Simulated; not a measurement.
Results at the PBE0-D4/def2-TZVP geometry: size of the dipole moment (B3LYP/def2-TZVPP) 0.93 D; HOMO–LUMO gap (PBE/def2-TZVPP) 4.73 eV; HOMO energy (PBE/def2-TZVPP) -6.70 eV.

Each molecule was computed in one conformer, which needn't be the lowest.

Which molecule gave them?
A. `O[SiH2]/C=C\[SiH2]O`
B. `C=C[SiH2]S[SiH](F)F`
C. `O[SiH](Cl)[Si](O)(Cl)Cl`
D. `CO[SiH2]N[SiH2]Cl`

B. The others give `CO[SiH2]N[SiH2]Cl`: 1.86, 6.08, -6.69; `O[SiH](Cl)[Si](O)(Cl)Cl`: 1.84, 5.49, -7.02; `O[SiH2]/C=C\[SiH2]O`: 2.90, 4.46, -6.67.

B3LYP here is the variant with VWN-RPA as its local correlation; programs differ in this.

Wall-clock times of runs on species here: PBE0-D4/def2-TZVP relaxation (4 runs), 19 s to 2 min each. They ran on one NVIDIA H100 GPU, with 2 threads of AMD EPYC 7R13. Shared hosts and GPUs; development build.
